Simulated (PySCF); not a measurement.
PySCF input for CH₇Si₂, SMILES [SiH2]C[SiH3], multiplicity 2, PBE0/def2-TZVPD. Coordinates come from a PBE0-D3(BJ)/def2-SVP optimisation. The isomer is the one that the SMILES or the coordinates give; other isomers of the formula were not compared.

```python
import numpy as np
from pyscf import gto, scf, dft, lo
from pyscf.data import radii
from pyscf.prop.polarizability import uks as pol

mol = gto.M(
    atom='''
    Si    1.59932597    0.36011366    0.07097548
    C     0.11010057   -0.71079626   -0.36469763
    Si   -1.55371068   -0.01241784    0.17535556
    H     2.89525054   -0.29652468   -0.29454414
    H     1.50882190    1.70762655   -0.57575223
    H     0.09211495   -0.86119356   -1.45989195
    H     0.24214075   -1.70549175    0.09393524
    H    -2.67011201   -0.90690303   -0.26073215
    H    -1.76602654    1.33958935   -0.42708049
    H    -1.60140698    0.11993311    1.66361699
    ''',
    basis='def2-TZVPD',
    charge=0,
    spin=1,
    max_memory=1600,
    verbose=4,
)
mf = dft.UKS(mol, xc='pbe0').density_fit(auxbasis='def2-universal-jkfit')
mf.grids.level = 3
mf.conv_tol = 1e-10
mf.max_cycle = 100
mf.kernel()
fine, coarse = mf.grids, dft.Grids(mol).set(level=1).build(with_non0tab=True)
for _ in range(3):  # follow internal instabilities
    mf.grids = coarse
    mo, _, stable, _ = mf.stability(return_status=True, nroots=4)
    mf.grids = fine
    if stable:
        break
    mf.kernel(mf.make_rdm1(mo, mf.mo_occ))
mf.analyze()

# [left out here: the lines that compute and print the populations, bond orders and multipoles]
```

Program output:

```
PySCF version 2.14.0

[INPUT] verbose = 4
[INPUT] num. atoms = 10
[INPUT] num. electrons = 41
[INPUT] charge = 0
[INPUT] spin (= nelec alpha-beta = 2S) = 1
[INPUT] symmetry False subgroup None
[INPUT] Mole.unit = angstrom
[INPUT] Symbol           X                Y                Z      unit          X                Y                Z       unit  Magmom
[INPUT]  1 Si     1.599325970000   0.360113660000   0.070975480000 AA    3.022288067204   0.680516191115   0.134124218760 Bohr   0.0
[INPUT]  2 C      0.110100570000  -0.710796260000  -0.364697630000 AA    0.208059923459  -1.343210261765  -0.689178638978 Bohr   0.0
[INPUT]  3 Si    -1.553710680000  -0.012417840000   0.175355560000 AA   -2.936087662012  -0.023466316659   0.331373982820 Bohr   0.0
[INPUT]  4 H      2.895250540000  -0.296524680000  -0.294544140000 AA    5.471230582599  -0.560350434374  -0.556607756196 Bohr   0.0
[INPUT]  5 H      1.508821900000   1.707626550000  -0.575752230000 AA    2.851260161746   3.226946502536  -1.088014030308 Bohr   0.0
[INPUT]  6 H      0.092114950000  -0.861193560000  -1.459891950000 AA    0.174072027478  -1.627419968639  -2.758795956957 Bohr   0.0
[INPUT]  7 H      0.242140750000  -1.705491750000   0.093935240000 AA    0.457579701097  -3.222912315205   0.177511877045 Bohr   0.0
[INPUT]  8 H     -2.670112010000  -0.906903030000  -0.260732150000 AA   -5.045780420812  -1.713798348238  -0.492712355369 Bohr   0.0
[INPUT]  9 H     -1.766026540000   1.339589350000  -0.427080490000 AA   -3.337306489313   2.531456990884  -0.807065159245 Bohr   0.0
[INPUT] 10 H     -1.601406980000   0.119933110000   1.663616990000 AA   -3.026220606167   0.226640731167   3.143780487273 Bohr   0.0

nuclear repulsion = 141.063356391346
number of shells = 78
number of NR pGTOs = 267
number of NR cGTOs = 186
basis = def2-TZVPD
ecp = {}


[settings echo left out]
init E= -620.779859703501
  alpha nocc = 21  HOMO = -0.167636808489988  LUMO = -0.0340532944668936
  beta  nocc = 20  HOMO = -0.345113367112607  LUMO = -0.167636808489981

WARN: HOMO -0.167636808489988 >= LUMO -0.167636808489981

cycle= 1 E= -620.953423356901  delta_E= -0.174  |g|= 0.232  |ddm|= 1.65
  alpha nocc = 21  HOMO = -0.215614043529495  LUMO = 0.00897210470439194
  beta  nocc = 20  HOMO = -0.282726287915978  LUMO = -0.0883122532560847
  HOMO = -0.215614043529  LUMO = -0.0883122532561  gap/eV = 3.46406
cycle= 2 E= -620.943380072893  delta_E= 0.01  |g|= 0.264  |ddm|= 0.381
  alpha nocc = 21  HOMO = -0.222067885956633  LUMO = -0.00117655143118536
  beta  nocc = 20  HOMO = -0.327123289053663  LUMO = -0.0894956637115527
  HOMO = -0.222067885957  LUMO = -0.0894956637116  gap/eV = 3.60747
cycle= 3 E= -620.979865524473  delta_E= -0.0365  |g|= 0.0321  |ddm|= 0.188
  alpha nocc = 21  HOMO = -0.220364514441041  LUMO = 0.00100062735092811
  beta  nocc = 20  HOMO = -0.322769357886062  LUMO = -0.0835278337487004
  HOMO = -0.220364514441  LUMO = -0.0835278337487  gap/eV = 3.72352
cycle= 4 E= -620.980497606692  delta_E= -0.000632  |g|= 0.00693  |ddm|= 0.0337
  alpha nocc = 21  HOMO = -0.222315617072784  LUMO = 0.000612718589361342
  beta  nocc = 20  HOMO = -0.324191463004656  LUMO = -0.0833935349875752
  HOMO = -0.222315617073  LUMO = -0.0833935349876  gap/eV = 3.78026
cycle= 5 E= -620.98052776653  delta_E= -3.02e-05  |g|= 0.00141  |ddm|= 0.0118
  alpha nocc = 21  HOMO = -0.222070775533702  LUMO = 0.000744483469774353
  beta  nocc = 20  HOMO = -0.323894367859993  LUMO = -0.0827873459399839
  HOMO = -0.222070775534  LUMO = -0.08278734594  gap/eV = 3.79010
cycle= 6 E= -620.980529591503  delta_E= -1.82e-06  |g|= 0.000555  |ddm|= 0.00313
  alpha nocc = 21  HOMO = -0.222185963516964  LUMO = 0.000758111982520293
  beta  nocc = 20  HOMO = -0.323894251488527  LUMO = -0.0827781043963896
  HOMO = -0.222185963517  LUMO = -0.0827781043964  gap/eV = 3.79348
cycle= 7 E= -620.980529911716  delta_E= -3.2e-07  |g|= 0.000142  |ddm|= 0.00123
  alpha nocc = 21  HOMO = -0.222186240673448  LUMO = 0.000755134570120553
  beta  nocc = 20  HOMO = -0.323921847246002  LUMO = -0.0827609634208244
  HOMO = -0.222186240673  LUMO = -0.0827609634208  gap/eV = 3.79396
cycle= 8 E= -620.980529939769  delta_E= -2.81e-08  |g|= 4.7e-05  |ddm|= 0.000372
  alpha nocc = 21  HOMO = -0.222189031693183  LUMO = 0.000756562552814533
  beta  nocc = 20  HOMO = -0.323918581624759  LUMO = -0.0827623567618971
  HOMO = -0.222189031693  LUMO = -0.0827623567619  gap/eV = 3.79399
cycle= 9 E= -620.980529942821  delta_E= -3.05e-09  |g|= 1.04e-05  |ddm|= 0.000124
  alpha nocc = 21  HOMO = -0.222187456626976  LUMO = 0.000757110456447663
  beta  nocc = 20  HOMO = -0.323918862994329  LUMO = -0.082761528125296
  HOMO = -0.222187456627  LUMO = -0.0827615281253  gap/eV = 3.79397
cycle= 10 E= -620.980529942982  delta_E= -1.61e-10  |g|= 3.56e-06  |ddm|= 3.19e-05
  alpha nocc = 21  HOMO = -0.222188000690746  LUMO = 0.000757126159651955
  beta  nocc = 20  HOMO = -0.323919182744475  LUMO = -0.0827623058068845
[...]
pop of  1 C 4dxz      0.00020 | 0.00020
pop of  1 C 4dx2-y2    0.00035 | 0.00033
pop of  1 C 5dxy      0.00014 | 0.00012
pop of  1 C 5dyz      0.00023 | 0.00013
pop of  1 C 5dz^2     0.00017 | 0.00004
pop of  1 C 5dxz      0.00020 | 0.00019
pop of  1 C 5dx2-y2    0.00008 | 0.00009
pop of  1 C 4f-3      0.00036 | 0.00036
pop of  1 C 4f-2      0.00003 | 0.00001
pop of  1 C 4f-1      0.00006 | 0.00004
pop of  1 C 4f+0      0.00057 | 0.00050
pop of  1 C 4f+1      0.00002 | 0.00002
pop of  1 C 4f+2      0.00004 | 0.00004
pop of  1 C 4f+3      0.00007 | 0.00007
pop of  2 Si 1s        0.99999 | 0.99999
pop of  2 Si 2s        0.99986 | 0.99986
pop of  2 Si 3s        0.53654 | 0.53609
pop of  2 Si 4s        0.00153 | 0.00141
pop of  2 Si 5s        0.00017 | 0.00008
pop of  2 Si 6s        0.00013 | 0.00007
pop of  2 Si 2px       0.99994 | 0.99994
pop of  2 Si 2py       0.99994 | 0.99994
pop of  2 Si 2pz       0.99994 | 0.99994
pop of  2 Si 3px       0.36717 | 0.36843
pop of  2 Si 3py       0.41097 | 0.41050
pop of  2 Si 3pz       0.41456 | 0.41421
pop of  2 Si 4px       0.00263 | 0.00251
pop of  2 Si 4py       0.00286 | 0.00285
pop of  2 Si 4pz       0.00290 | 0.00291
pop of  2 Si 5px       0.00040 | 0.00040
pop of  2 Si 5py       0.00026 | 0.00026
pop of  2 Si 5pz       0.00023 | 0.00022
pop of  2 Si 6px       0.00003 | 0.00003
pop of  2 Si 6py       0.00002 | 0.00002
pop of  2 Si 6pz       0.00002 | 0.00002
pop of  2 Si 3dxy      0.00274 | 0.00278
pop of  2 Si 3dyz      0.00202 | 0.00186
pop of  2 Si 3dz^2     0.00406 | 0.00402
pop of  2 Si 3dxz      0.00114 | 0.00112
pop of  2 Si 3dx2-y2    0.00289 | 0.00290
pop of  2 Si 4dxy      0.00110 | 0.00109
pop of  2 Si 4dyz      0.00042 | 0.00040
pop of  2 Si 4dz^2     0.00111 | 0.00110
pop of  2 Si 4dxz      0.00044 | 0.00042
pop of  2 Si 4dx2-y2    0.00063 | 0.00062
pop of  2 Si 5dxy      0.00027 | 0.00026
pop of  2 Si 5dyz      0.00009 | 0.00008
pop of  2 Si 5dz^2     0.00023 | 0.00023
pop of  2 Si 5dxz      0.00011 | 0.00010
pop of  2 Si 5dx2-y2    0.00023 | 0.00022
pop of  2 Si 4f-3      0.00030 | 0.00031
pop of  2 Si 4f-2      0.00006 | 0.00004
pop of  2 Si 4f-1      0.00004 | 0.00003
pop of  2 Si 4f+0      0.00049 | 0.00046
pop of  2 Si 4f+1      0.00003 | 0.00002
pop of  2 Si 4f+2      0.00008 | 0.00007
pop of  2 Si 4f+3      0.00009 | 0.00009
pop of  3 H 1s        0.53753 | 0.52990
pop of  3 H 2s        0.00147 | 0.00149
pop of  3 H 3s        0.00032 | 0.00023
pop of  3 H 2px       0.00116 | 0.00117
pop of  3 H 2py       0.00042 | 0.00042
pop of  3 H 2pz       0.00007 | 0.00021
pop of  3 H 3px       0.00038 | 0.00029
pop of  3 H 3py       0.00035 | 0.00033
pop of  3 H 3pz       0.00014 | 0.00014
pop of  4 H 1s        0.53709 | 0.53370
pop of  4 H 2s        0.00141 | 0.00144
pop of  4 H 3s        0.00030 | 0.00023
pop of  4 H 2px       0.00016 | 0.00014
pop of  4 H 2py       0.00137 | 0.00128
pop of  4 H 2pz       0.00018 | 0.00041
pop of  4 H 3px       0.00035 | 0.00033
pop of  4 H 3py       0.00026 | 0.00021
pop of  4 H 3pz       0.00019 | 0.00017
pop of  5 H 1s        0.43704 | 0.41177
pop of  5 H 2s        0.00194 | 0.00141
pop of  5 H 3s        0.00112 | 0.00102
pop of  5 H 2px       0.00015 | 0.00014
pop of  5 H 2py       0.00011 | 0.00012
pop of  5 H 2pz       0.00040 | 0.00039
pop of  5 H 3px       0.00031 | 0.00030
pop of  5 H 3py       0.00022 | 0.00023
pop of  5 H 3pz       0.00017 | 0.00008
pop of  6 H 1s        0.42442 | 0.42487
pop of  6 H 2s        0.00160 | 0.00152
pop of  6 H 3s        0.00105 | 0.00103
pop of  6 H 2px       0.00013 | 0.00013
pop of  6 H 2py       0.00041 | 0.00040
pop of  6 H 2pz       0.00007 | 0.00006
pop of  6 H 3px       0.00033 | 0.00030
pop of  6 H 3py       0.00008 | 0.00008
pop of  6 H 3pz       0.00024 | 0.00022
pop of  7 H 1s        0.54096 | 0.54169
pop of  7 H 2s        0.00142 | 0.00142
pop of  7 H 3s        0.00027 | 0.00027
pop of  7 H 2px       0.00093 | 0.00090
pop of  7 H 2py       0.00062 | 0.00063
pop of  7 H 2pz       0.00027 | 0.00027
pop of  7 H 3px       0.00033 | 0.00032
pop of  7 H 3py       0.00031 | 0.00031
pop of  7 H 3pz       0.00034 | 0.00034
pop of  8 H 1s        0.54233 | 0.54249
pop of  8 H 2s        0.00138 | 0.00137
pop of  8 H 3s        0.00027 | 0.00028
pop of  8 H 2px       0.00018 | 0.00018
pop of  8 H 2py       0.00128 | 0.00128
pop of  8 H 2pz       0.00037 | 0.00037
pop of  8 H 3px       0.00031 | 0.00030
pop of  8 H 3py       0.00029 | 0.00029
pop of  8 H 3pz       0.00033 | 0.00033
pop of  9 H 1s        0.54183 | 0.54221
pop of  9 H 2s        0.00143 | 0.00138
pop of  9 H 3s        0.00027 | 0.00026
pop of  9 H 2px       0.00019 | 0.00015
pop of  9 H 2py       0.00019 | 0.00017
pop of  9 H 2pz       0.00153 | 0.00154
pop of  9 H 3px       0.00038 | 0.00033
pop of  9 H 3py       0.00036 | 0.00035
pop of  9 H 3pz       0.00027 | 0.00025
In total            21.00000 | 20.00000
 [note: PySCF takes these on meta-Lowdin orbitals]
 ** Mulliken atomic charges   ( Nelec_alpha | Nelec_beta ) **
charge of  0Si =      0.33962  (     7.30705      6.35333 )
charge of  1C =     -0.67567  (     3.34268      3.33299 )
charge of  2Si =      0.48346  (     6.75868      6.75786 )
charge of  3H =     -0.07602  (     0.54184      0.53418 )
charge of  4H =     -0.07923  (     0.54131      0.53792 )
charge of  5H =      0.14310  (     0.44145      0.41545 )
charge of  6H =      0.14307  (     0.42833      0.42861 )
charge of  7H =     -0.09160  (     0.54546      0.54615 )
charge of  8H =     -0.09364  (     0.54675      0.54689 )
charge of  9H =     -0.09308  (     0.54644      0.54664 )
Dipole moment(X, Y, Z, Debye): -0.01963, -0.80131, -0.46629
Mulliken charges [-3.790e-02 -4.051e-01  8.500e-03 -4.000e-03  1.340e-02  2.080e-01
  2.415e-01 -2.440e-02  5.000e-04 -4.000e-04] spin [ 9.154e-01  1.540e-02 -5.200e-03  2.810e-02  2.610e-02  3.530e-02
 -1.380e-02 -8.000e-04 -2.000e-04 -3.000e-04]
lowdin charges [ 0.5836 -0.6644  0.5099 -0.1217 -0.1122  0.0204  0.0155 -0.0819 -0.074
 -0.0752] spin [ 6.973e-01  1.244e-01  1.680e-02  7.130e-02  6.710e-02  2.020e-02
  1.700e-03 -5.000e-04 -1.000e-04  1.800e-03]
meta_lowdin charges [ 0.3396 -0.6757  0.4835 -0.076  -0.0792  0.1431  0.1431 -0.0916 -0.0936
 -0.0931] spin [ 9.537e-01  9.700e-03  8.000e-04  7.700e-03  3.400e-03  2.600e-02
 -3.000e-04 -7.000e-04 -1.000e-04 -2.000e-04]
bond order Si1-C2: Mayer 1.035, Wiberg (Lowdin) 1.339
bond order Si1-Si3: Mayer 0.097, Wiberg (Lowdin) 0.280
bond order C2-Si3: Mayer 1.030, Wiberg (Lowdin) 1.234
bond order Si1-H4: Mayer 0.957, Wiberg (Lowdin) 1.000
bond order C2-H4: Mayer 0.023, Wiberg (Lowdin) 0.180
bond order Si1-H5: Mayer 0.954, Wiberg (Lowdin) 0.985
bond order C2-H5: Mayer 0.017, Wiberg (Lowdin) 0.181
bond order H4-H5: Mayer 0.014, Wiberg (Lowdin) 0.134
bond order Si1-H6: Mayer 0.027, Wiberg (Lowdin) 0.170
bond order C2-H6: Mayer 0.903, Wiberg (Lowdin) 0.920
bond order Si3-H6: Mayer 0.027, Wiberg (Lowdin) 0.161
bond order Si1-H7: Mayer -0.005, Wiberg (Lowdin) 0.169
bond order C2-H7: Mayer 0.895, Wiberg (Lowdin) 0.927
bond order Si3-H7: Mayer 0.008, Wiberg (Lowdin) 0.162
bond order H6-H7: Mayer 0.007, Wiberg (Lowdin) 0.123
bond order C2-H8: Mayer 0.021, Wiberg (Lowdin) 0.154
bond order Si3-H8: Mayer 0.941, Wiberg (Lowdin) 0.901
bond order C2-H9: Mayer 0.011, Wiberg (Lowdin) 0.155
bond order Si3-H9: Mayer 0.944, Wiberg (Lowdin) 0.890
bond order H8-H9: Mayer 0.011, Wiberg (Lowdin) 0.113
bond order C2-H10: Mayer 0.013, Wiberg (Lowdin) 0.156
bond order Si3-H10: Mayer 0.946, Wiberg (Lowdin) 0.891
bond order H8-H10: Mayer 0.011, Wiberg (Lowdin) 0.112
bond order H9-H10: Mayer 0.008, Wiberg (Lowdin) 0.109
dipole / D [-0.0196 -0.8013 -0.4663] traceless quadrupole (Buckingham) / D A [[-2.5095 -0.6278 -0.0798]
 [-0.6278  1.5092 -0.053 ]
 [-0.0798 -0.053   1.0003]]
ESP charges [-1.090e-02 -3.227e-01  2.084e-01 -1.150e-02  3.000e-04  1.531e-01
  1.509e-01 -7.150e-02 -4.560e-02 -5.040e-02]
Isotropic polarizability 74.1025599198
Polarizability anisotropy 21.3282503161
```

The run converged.

Cost: very roughly 5 core-minutes.
